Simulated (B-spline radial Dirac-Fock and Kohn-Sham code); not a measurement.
**Radiative decay of the L3 hole in Md⁺**

System: the Md⁺ ion in the configuration 1s2 2s2 2p6 3s2 3p6 3d10 4s2 4p6 4d10 4f14 5s2 5p6 5d10 5f13 6s2 6p6 7s1.

Calculated with a radial B-spline solver, using independent-particle rates on relativistic LDA orbitals of the hole state (multipoles up to L = 3, Coulomb Auger matrix elements, transition energies from Dirac-Fock).

| line | multipole | energy (eV) | rate (s⁻¹) | share (%) |
| --- | --- | --- | --- | --- |
| Lℓ | E1 | 13909.0 | 4.34e+14 | 5.17 |
| L3-M2 | E2 | 14346.6 | 5.81e+12 | 0.0692 |
| L3-M3 | E2 | 15793.0 | 5.39e+12 | 0.0642 |
| Lα2 | E1 | 16463.9 | 6.29e+14 | 7.49 |
| Lα1 | E1 | 16736.7 | 5.52e+15 | 65.7 |
| Lβ6 | E1 | 19325.5 | 1.13e+14 | 1.34 |
| Lβ15 | E1 | 20245.7 | 1.31e+14 | 1.56 |
| Lβ2 | E1 | 20315.9 | 1.21e+15 | 14.5 |
| L3-N6 | E2 | – | 2.39e+12 | 0.0284 |
| L3-N7 | E2 | – | 1.30e+13 | 0.155 |
| Lβ7 | E1 | 20880.2 | 3.12e+13 | 0.371 |
| L3-O4 | E1 | 21194.8 | 2.80e+13 | 0.334 |
| Lβ5 | E1 | 21210.1 | 2.60e+14 | 3.10 |
| L3-P1 | E1 | – | 6.23e+12 | 0.0741 |
| L3-O7 | E2 | 21352.0 | 1.69e+12 | 0.0202 |

The listed lines hold 99.9 % of the radiative rate. A dash stands for an energy that rests on an unreliable hole state. The radiative width is 5.53 eV in the length form and 5.61 eV in the velocity form; the two differ because the transition energies are not eigenvalue differences of the potential that gave the orbitals.
